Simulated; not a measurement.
Gas-phase electronic energies from the program, PBE0-D4/def2-TZVP geometries. CCSD(T)/CBS adds triple-zeta CCSD(T) − MP2 to the extrapolated MP2 energy (def2 sets, frozen cores). This one scheme is used for every species. DFT in def2-TZVPP. B3LYP here is the variant with VWN-RPA as its local correlation; programs differ in this.

Reaction (ligand exchange at a B–C bond): `B/C=C/C` + NH₃ → `BN` + `C=CC`

```
  species  B3LYP-D4 energy (Eh)
`B/C=C/C`            -143.42080
      NH₃             -56.58929
     `BN`             -82.08656
   `C=CC`            -117.96675
```

Task: Work out ΔE.

Result: ΔE = (-82.08656) + (-117.96675) − (-143.42080) − (-56.58929) = -0.04322 Eh = -113.5 kJ/mol. CCSD(T)/CBS gives -111.5 kJ/mol.

Largest T1 diagnostic among the species: 0.012.

At CCSD(T), def2-SVP lies −19.9 kJ/mol from the extrapolated value and def2-TZVPP −2.1 kJ/mol. Leaving LDA and LC-ωPBE aside and taking each functional with its dispersion term where it has one, the values, not all of them listed here, spread over 12.3 kJ/mol, from CAM-B3LYP-D4 to B97M-V. LDA lies −6.8 kJ/mol from PBE without D4.

Wall-clock times of runs on species here (4 to 11 atoms): CCSD(T)/def2-SVP single point (4 runs), 0.35 to 2.9 s each; PBE0-D4/def2-TZVP vibrational analysis (4 runs), 7.5 s to 1.9 min each. They ran on 2 threads of AMD EPYC 7R13 or Arm Neoverse V2 (where recorded). Some hosts were shared, so the times are rough. The program was a development build.
